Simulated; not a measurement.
Cost and result for the atomization energy of C$_{2}$H$_{6}$F$_{3}$NSn (`C[N](C)[Sn]([F])([F])[F]`) (13 atoms, 12 bonds).

```xyz
13

C    -0.282    1.516    0.151
N    -0.326    0.102   -0.170
C     0.061   -0.205   -1.535
Sn    0.145   -1.193    1.248
F     1.964   -1.359    1.775
F    -0.772   -0.764    2.847
F    -0.354   -2.941    0.722
H     0.716    1.959    0.026
H    -0.614    1.690    1.176
H    -0.972    2.050   -0.513
H    -0.024   -1.276   -1.729
H     1.083    0.115   -1.779
H    -0.625    0.308   -2.219
```

Total charge 0; spin multiplicity 1. Correlated methods include outer-core shells of Sn, which these sets cover unevenly. Sn takes the def2 core potential. The geometry is a stationary point of PBE0-D4/def2-TZVP. It is one conformer, not always the lowest. Program: an electronic-structure code. All runs use 2 threads of an AMD EPYC 7R13 on a shared host and a share of an NVIDIA H100 80 GB. Times are those of one run each, without the atoms' runs, and a repeat can differ threefold. Electronic energies, without spin–orbit coupling; frozen cores. CCSD(T)/CBS adds CCSD(T) − MP2 in def2-TZVPP to the MP2 limit, and its time is that of the two runs behind it. T1 = 0.014. With those shells the extrapolation isn't a true limit. HSE06 is the plane-wave form, built on full-range PBE exchange.

CCSD(T)/CBS is a level of theory with its own doubt, some kJ/mol a heavy atom from the limit and from the frozen cores, so smaller differences don't rank the functionals.

```tsv
level	functions	wall time	atomization (kcal/mol)	difference from CCSD(T)/CBS	per bond
BLYP-D4/def2-TZVPP	320	9 s	1139.3	-4.3	-0.4
CAM-B3LYP-D4/def2-TZVPP	320	9 s	1141.4	-2.2	-0.2
revPBE-D4/def2-TZVPP	320	9.5 s	1129.9	-13.7	-1.1
r2SCANh-D4/def2-TZVPP	320	9.5 s	1123.0	-20.6	-1.7
HSE06-D4/def2-TZVPP	320	9.5 s	1131.1	-12.5	-1.0
ωB97X-V/def2-TZVPP	320	9.5 s	1141.5	-2.1	-0.2
CCSD(T)/def2-SVP	140	11 s	1061.7	-81.9	-6.8
LDA (SPW92)/def2-TZVPP	320	14 s	1318.8	175.2	14.6
r2SCAN-D4/def2-TZVPP (with forces)	320	14 s	1134.8	-8.8	-0.7
MP2/def2-QZVPP	604	14 s	1155.1	11.5	1.0
PBE-QIDH/def2-TZVPP	320	16 s	1120.9	-22.7	-1.9
CCSD(T)/def2-TZVPP	320	26 s	1104.8	-38.8	-3.2
CCSD(T)/CBS(def2)	–	40 s	1143.6	0.0	0.0
```

From PBE to PBE0 (25 % exact exchange), in def2-TZVPP and without D4, the atomization energy moves by −32.4 kcal/mol: exact exchange takes away binding that semilocal exchange gives to molecules. The D4 term adds +11.1 kcal/mol with B3LYP and +5.9 kcal/mol with PBE0; it sums over pairs of atoms, weighted by their polarisabilities, and B3LYP, whose exchange is more repulsive, gets the larger term. In def2-TZVPP, CCSD(T) changes the Hartree–Fock value by +316.5 kcal/mol (the triples alone add +20.8 kcal/mol) and MP2 changes it by +342.9 kcal/mol; breaking electron pairs costs correlation energy, which Hartree–Fock lacks.

B3LYP here is the variant with VWN-RPA as its local correlation; programs differ in this.

Spin–orbit coupling would lower the free Sn atoms strongly, and the atomization energy with them, by more than many differences here. For some Ge, Se and Sn compounds the MP2-based and the directly extrapolated limit differ by 10 to 25 kJ/mol.
